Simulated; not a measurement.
Task: The mean radii <r> (bohr) of the occupied orbitals of an atom or ion are listed with their occupations. Method: Dirac Kohn-Sham, PBE, spin-unpolarised, spherical densities, point nucleus; computed with a radial shooting solver on a logarithmic mesh with Libxc functionals.

| orbital | occ. | <r> |
|---|---|---|
| 1s1/2 | 2 | 0.01138 |
| 2s1/2 | 2 | 0.04663 |
| 2p1/2 | 2 | 0.03709 |
| 2p3/2 | 4 | 0.04875 |
| 3s1/2 | 2 | 0.1180 |
| 3p1/2 | 2 | 0.1096 |
| 3p3/2 | 4 | 0.1280 |
| 3d3/2 | 1.2 | 0.1086 |
| 3d5/2 | 1.8 | 0.1138 |

Name the element and its charge. Open shells, if any, are shared by 2j + 1.

Result: Z = 103, lawrencium, charge +82: Lr82+ in [Ar] 3d3. The 1s radius gives Z: for a bare nucleus <r> = (2 gamma + 1)/(2Z) with gamma = sqrt(1 - (Z/c)^2), 0.01126 bohr for Z = 103, and screening makes it slightly larger (0.01138 here). The occupations add up to 21, and the charge is Z minus that.

Timing: the run behind this took 0.07 s of wall time on one thread (processor not recorded).
